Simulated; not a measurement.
Reaction (redistribution): `C[O][Al]([OH])[CH2]Cl` + `N=C([SiH3])Cl` → `C[O][Al]([OH])[Cl]` + `N=C([SiH3])CCl`

Isolated molecules relaxed with PBE0-D4/def2-TZVP; ΔE leaves out vibrations. CCSD(T)/CBS is the MP2 limit (def2-TZVPP, def2-QZVPP) plus CCSD(T) − MP2 in def2-TZVPP, frozen cores. DFT in def2-TZVPP. B3LYP here is the variant with VWN-RPA as its local correlation; programs differ in this. Each species was taken in one conformer, which may not be the lowest.

```csv
level,ΔE (kcal/mol)
ωB97X-V,-39.8
ωB97M-V,-39.1
r2SCAN,-38.1
PBE0,-38.7
B3LYP,-37.6
MP2/def2-TZVPP,-41.1
CCSD(T)/def2-TZVPP,-40.1
CCSD/CBS(def2),-41.3
```

(1) What does CCSD(T)/CBS give? (Estimate.)

Largest T1 diagnostic among the species: 0.013.

Answers

(1) The program gave: -40.2 kcal/mol. The listed levels differ from it by 0.4, 1.1, 2.1, 1.5, 2.6, -0.9, 0.1, -1.1 kcal/mol.

In def2-TZVPP, CCSD(T) changes the Hartree–Fock value by +4.0 kcal/mol (the triples alone add +1.1 kcal/mol) and MP2 changes it by +3.0 kcal/mol. From PBE to PBE0 (25 % exact exchange), in def2-TZVPP and without D4, ΔE moves by −3.4 kcal/mol.

CCSD(T)/CBS has its own doubt, a few kJ/mol and more with outer-core shells, so smaller differences from it don't rank the levels.

Wall-clock times of runs on species here: PBE0-D4/def2-TZVP vibrational analysis (2 runs), 86 s to 4.1 min each. They ran on 2 to 4 threads of Intel Xeon at 2.5 GHz or Intel Xeon at 2.6 GHz. Shared hosts; development build.
